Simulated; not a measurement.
Isolated molecules relaxed with PBE0-D4/def2-TZVP; ΔE leaves out vibrations. CCSD(T)/CBS is the MP2 limit (def2-TZVPP, def2-QZVPP) plus CCSD(T) − MP2 in def2-TZVPP, frozen cores. This one scheme is used for every species. Functionals use def2-TZVPP. B3LYP here is the variant with VWN-RPA as its local correlation; programs differ in this. Each species was taken in one conformer, which may not be the lowest.

`OB(O)CF` + NH₃ → `NCB(O)O` + H–F  (substitution at a C–F bond)

`OB(O)CF`:

```xyz
9

O     1.245    0.684    0.646
B     0.283   -0.143    0.164
O     0.296   -1.507    0.249
C    -0.975    0.477   -0.564
F    -0.942    1.860   -0.629
H     1.987    0.257    1.079
H     1.055   -1.896    0.689
H    -1.053    0.087   -1.586
H    -1.897    0.180   -0.048
```

NH₃:

Z-matrix (Å, degrees):
```
N
H 1 1.013
H 1 1.013 2 107.1
H 1 1.013 2 107.1 3 -114.5
```

`NCB(O)O`:

```xyz
11

N    -1.362    0.612   -0.403
C     0.010    0.800    0.090
B     0.718   -0.609    0.210
O     2.065   -0.698    0.382
O    -0.053   -1.728    0.163
H    -1.953    1.399   -0.174
H    -1.366    0.532   -1.413
H    -0.045    1.214    1.104
H     0.604    1.519   -0.489
H     2.355   -1.610    0.479
H    -0.972   -1.431    0.052
```

H–F:

Cartesian coordinates in Å:
```
F -0.298 0.349 -0.029
H 0.298 -0.349 0.029
```

(1) Is it downhill or uphill in electronic energy at CCSD(T)/CBS, and by how much? (Estimate.)

(2) What do these levels give: PBE-D4, PBE0-D4, PBE0, B3LYP, SCS-MP2/def2-TZVPP, CCSD/def2-TZVPP? (An estimate is asked.)

Largest T1 diagnostic among the species: 0.012.

Results:

(1) The calculation gave: Downhill: ΔE = -10.9 kcal/mol.

(2) The calculation gave: PBE-D4 -9.6, PBE0-D4 -10.3, PBE0 -9.5, B3LYP -6.7, SCS-MP2/def2-TZVPP -10.4, CCSD/def2-TZVPP -10.0 kcal/mol.

From PBE to PBE0 (25 % exact exchange), in def2-TZVPP and without D4, ΔE moves by −0.8 kcal/mol. The D4 term adds −1.4 kcal/mol with B3LYP and −0.7 kcal/mol with PBE0; it sums over pairs of atoms, weighted by their polarisabilities, and B3LYP, whose exchange is more repulsive, gets the larger term.

Wall-clock times of runs on species here (2 to 11 atoms): PBE0-D4/def2-TZVPP single point (4 runs), 0.15 to 3.3 s each on 2 to 4 threads; PBE-D4/def2-TZVPP single point (4 runs), 0.2 to 2.9 s each on 2 to 4 threads; CCSD(T)/def2-QZVPP single point (2 runs), 0.75 to 10 s each on 2 threads; PBE0-D4/def2-TZVP vibrational analysis (3 runs), 1.2 s to 2.3 min each on 2 threads; MP2/def2-QZVPP single point (2 runs), 6.5 to 23 s each on 2 to 4 threads; CCSD(T)/def2-TZVPP single point (4 runs), 0.25 s to 2.3 min each on 2 to 4 threads. They ran on various AMD EPYC and Arm Neoverse processors (where recorded). Some hosts were shared, and the program was a development build.
